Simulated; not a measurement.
Reaction (redistribution): `BN(C)[SiH2]S` + `CCN[SiH3]` → `BCN[SiH3]` + `CN(C)[SiH2]S`

Program: an electronic-structure code. Geometries: PBE0-D4/def2-TZVP. ΔE: electronic, gas phase. CBS: MP2 limit from def2 TZ/QZ plus the TZ coupled-cluster correction, frozen cores. Each species was taken in one conformer, which may not be the lowest.

```
       species  CCSD(T)/CBS(def2) energy (Eh)
`BN(C)[SiH2]S`                     -809.29012
   `CCN[SiH3]`                     -425.31370
   `BCN[SiH3]`                     -411.42157
`CN(C)[SiH2]S`                     -823.11804
```

Task: Work out ΔE.

Result: ΔE = (-411.42157) + (-823.11804) − (-809.29012) − (-425.31370) = 0.06421 Eh = +1.75 eV.

Largest T1 diagnostic among the species: 0.012.

In def2-TZVPP, CCSD(T) changes the Hartree–Fock value by +0.11 eV (the triples alone add +0.02 eV) and MP2 changes it by +0.13 eV.

Wall times of runs on species here: CCSD(T)/def2-TZVPP single point (4 runs), 2.1 to 14 min each. They ran on 2 to 4 threads of various AMD EPYC, Arm Neoverse and Intel Xeon processors. Shared hosts; development build.
